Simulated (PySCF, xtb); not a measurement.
Cu(Cp)(CO) (C6H5CuO), SMILES [O+]#[C-]->[Cu+].c1cc[cH-]c1 (of its parts, which are bonded in the computed structure), neutral, multiplicity 1.

Harmonic wavenumbers (cm⁻¹) from GFN2-xTB (xtb) at its own minimum, in rising order: 63, 63, 158, 158, 215, 325, 325, 499, 534, 534, 778, 779, 781, 798, 798, 816, 817, 1039, 1039, 1076, 1076, 1173, 1217, 1349, 1349, 1409, 1409, 2089, 3111, 3112, 3124, 3124, 3134.

Problem. What does ωB97X-D3(BJ)/def2-SVP in PySCF give at its own minimum? (An estimate is asked for; the answer gives what the named calculation found.)

Solution. 63, 63, 237, 237, 280, 381, 381, 481, 638, 638, 800, 806, 806, 859, 859, 916, 916, 1029, 1029, 1067, 1067, 1159, 1282, 1422, 1422, 1487, 1487, 2251, 3253, 3253, 3269, 3269, 3281. Paired by order, the mean absolute difference is 68 cm⁻¹ and the zero-point energies are 54.7 and 57.7 kcal/mol.
